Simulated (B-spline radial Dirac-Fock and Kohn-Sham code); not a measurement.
## Auger parameter of actinium: the K level and its strongest K-LL line

Calculated with a radial finite-basis atomic code, using ΔSCF Dirac-Fock with Breit, self-energy and vacuum polarisation, finite nucleus, configuration average. The modified Auger parameter α′ is the binding energy plus the kinetic energy of the Auger electron; it does not depend on the energy zero. For free ions it tends to fall with charge, since less charge screens the final holes.

```
            species           configuration  binding 1s (eV)  Auger line  kinetic (eV)   α′ (eV)
                 Ac            [Rn] 6d1 7s2         106758.9    L2L3 J=2       71462.4  178221.3
                 Ac        [Rn] 5f1 6d1 7s1         106756.1    L2L3 J=2       71469.8  178225.8
                 Ac            [Rn] 5f2 6d1         106754.5    L2L3 J=2       71476.0  178230.5
                Ac⁺                [Rn] 7s2         106767.0    L2L3 J=2       71452.5  178219.5
               Ac²⁺                [Rn] 7s1         106774.3    L2L3 J=2       71444.2  178218.5
               Ac³⁺  [Xe] 4f14 5d10 6s2 6p6         106782.5    L2L3 J=2       71435.2  178217.7
  Ac³⁺ (Watson 2 Å)  [Xe] 4f14 5d10 6s2 6p6         106761.0    L2L3 J=2       71456.8  178217.8
Ac³⁺ (Watson 2.4 Å)  [Xe] 4f14 5d10 6s2 6p6         106764.5    L2L3 J=2       71453.2  178217.7
               Ac⁴⁺  [Xe] 4f14 5d10 6s2 6p5         106796.8    L2L3 J=2       71420.2  178217.0
               Ac⁵⁺  [Xe] 4f14 5d10 6s2 6p4         106811.8    L2L3 J=2       71404.6  178216.4
               Ac⁶⁺  [Xe] 4f14 5d10 6s2 6p3         106827.5    L2L3 J=2       71388.5  178216.0
               Ac⁷⁺  [Xe] 4f14 5d10 6s2 6p2         106844.0    L2L3 J=2       71371.5  178215.5
               Ac⁸⁺  [Xe] 4f14 5d10 6s2 6p1         106861.1    L2L3 J=2       71354.1  178215.2
```

Timing: 5 of the runs behind this took 46 s to 1.7 min of wall time each (median 70 s), on one thread of various Arm Neoverse and Intel Xeon processors. The hosts were shared, so the times are rough.
